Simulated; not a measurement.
SiHMe2I (C2H7ISi). Total charge 0; triplet. Geometry PBE-D4/def2-SVP, that of the neutral singlet; atoms count from 1.

```xyz
11

Si    0.4274   -0.2287   -0.4629
H     1.4628    0.3698   -1.3753
C    -1.2845    0.4410   -0.8686
H    -1.5473    0.2476   -1.9272
H    -1.3104    1.5378   -0.6961
H    -2.0532   -0.0335   -0.2262
C     0.8939    0.0399    1.3409
H     1.8953   -0.3801    1.5601
H     0.1577   -0.4454    2.0125
H     0.9130    1.1271    1.5672
I     0.4454   -2.6756   -0.9244
```

In the def2 sets I takes a core potential; there is no spin–orbit coupling. At PBE0-D4/def2-TZVP a singlet of charge 0 lies 5.43 eV below the triplet at the same geometry.

Question: Estimate the Mulliken populations from the PBE0/def2-TZVP orbitals of the program.

Answer: 
```tsv
atom	charge (e)	spin (α − β)
Si1	0.04	0.67
H2	-0.02	0.07
C3	-0.49	0.01
H4	0.14	0.00
H5	0.15	0.01
H6	0.13	0.00
C7	-0.49	0.01
H8	0.14	0.00
H9	0.13	0.00
H10	0.15	0.01
I11	0.12	1.22
```
Mulliken values and Mayer orders depend strongly on the basis.

Question: Where does the spin sit?

Answer: Summed by element: Si 0.67, H 0.10, C 0.01, I 1.22, of 2 unpaired in all. Largest on single atoms: I11 1.22, Si1 0.67, H2 0.07.

Question: And the Mayer bond orders between bonded heavy atoms (over 0.3)?

Answer: Si1–C3 0.98 (1.88 Å); Si1–C7 0.98 (1.88 Å); Si1–I11 0.55 (2.49 Å).
